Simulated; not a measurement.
Problem. These are the eigenvalues of the occupied orbitals of an atom or ion with whole-number occupations (hartree). All-electron calculation, non-relativistic Kohn-Sham, LDA (Slater exchange, Perdew-Wang correlation), spin-unpolarised, spherical densities, point nucleus. Program: a radial shooting solver on a logarithmic mesh with Libxc functionals.

orbital  eigenvalue
1s        -4297.696
2s        -829.8063
2p        -807.4926
3s        -278.5570
3p        -267.7803
3d        -247.7340
4s        -127.4076
4p        -122.3642
4d        -113.2078
4f        -101.5395

Which element is it, and in what charge state? The configuration may be excited.

Solution. Z = 98, californium, charge +51: Cf51+ in [Kr] 4d10 4f1. The list shows which subshells hold electrons but not how many an open one holds; the 1s level, -4297.7 hartree, gives Z - s = 92.7 by -(Z - s)^2/2, which with screening narrows Z to a few neighbours, and the depths of the outer levels then fix element, charge and occupations together.

The run behind this needed 0.08 s (wall time) on one thread (processor not recorded).
